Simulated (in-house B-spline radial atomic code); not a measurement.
Configurations of Cm III (Cm2+), with energies counted from [Rn] (5f5/2)6 (5f7/2)2. All numbers are computed (Dirac-Hartree-Fock, average of each configuration as written; Fermi nucleus of rms radius 5.81532 fm) with a radial B-spline atomic code at the basis-set limit, not measured. Energies include first-order Breit, QED and recoil terms.

Occupations are held fixed; configurations that lie above the ionisation limit could autoionise.

| configuration | E - E(ref) (eV) | highest orbital | its <r> (bohr) |
| --- | --- | --- | --- |
| [Rn] (5f5/2)6 (5f7/2)1 (6d3/2)1 | 0.028487 | 6d3/2 | 2.535 |
| [Rn] (5f5/2)2 (5f7/2)5 (7p3/2)1 | 12.543 | 7p3/2 | 4.498 |
| [Xe] 4f14 5d10 (5f5/2)6 (5f7/2)2 6s2 (6p1/2)2 (6p3/2)3 (10d5/2)1 | 35.716 | 10d5/2 | 22.73 |
| [Xe] 4f14 5d10 (5f5/2)3 (5f7/2)5 6s2 (6p1/2)1 (6p3/2)4 10s1 | 52.026 | 10s1/2 | 15.98 |

(1) Order these further configurations by energy, lowest first.
A. [Rn] (5f5/2)2 (5f7/2)6
B. [Xe] 4f14 5d10 (5f5/2)5 (5f7/2)4 6s2 (6p1/2)1 (6p3/2)4
C. [Rn] (5f5/2)1 (5f7/2)6 (7g7/2)1
D. [Rn] (5f7/2)8

Results:

(1) D (5.4905 eV), A (5.8934 eV), C (23.741 eV), B (35.153 eV).

Timing: 9 timed runs behind this took 1.2 to 3 s of wall time each (median 1.4 s), on one thread (processor not recorded).
